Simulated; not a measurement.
Reaction (redistribution): `NB([SiH3])CF` + `BC[SiH](F)Cl` → `BCB(N)[SiH3]` + `FC[SiH](F)Cl`

Calculated with an electronic-structure code (gas phase, PBE0-D4/def2-TZVP geometries, no zero-point term in ΔE). CCSD(T)/CBS adds triple-zeta CCSD(T) − MP2 to the extrapolated MP2 energy (def2 sets, frozen cores). One conformer a species, not always the lowest.

| species | SCS-MP2/def2-QZVPP energy (Eh) |
| --- | --- |
| `NB([SiH3])CF` | -510.53832 |
| `BC[SiH](F)Cl` | -914.48763 |
| `BCB(N)[SiH3]` | -436.75462 |
| `FC[SiH](F)Cl` | -988.25840 |

Task: Work out ΔE.

Result: ΔE = (-436.75462) + (-988.25840) − (-510.53832) − (-914.48763) = 0.01293 Eh = +33.9 kJ/mol. CCSD(T)/CBS gives +34.1 kJ/mol.

Largest T1 diagnostic among the species: 0.013.

In def2-TZVPP, CCSD(T) changes the Hartree–Fock value by −5.6 kJ/mol (the triples alone add −1.2 kJ/mol) and MP2 changes it by −5.5 kJ/mol.

Wall times of runs on species here: PBE0-D4/def2-TZVP vibrational analysis (2 runs), 1.8 to 2.3 min each. They ran on 4 threads of Arm Neoverse V2 or Intel Xeon Platinum 8581C. Shared hosts; development build.
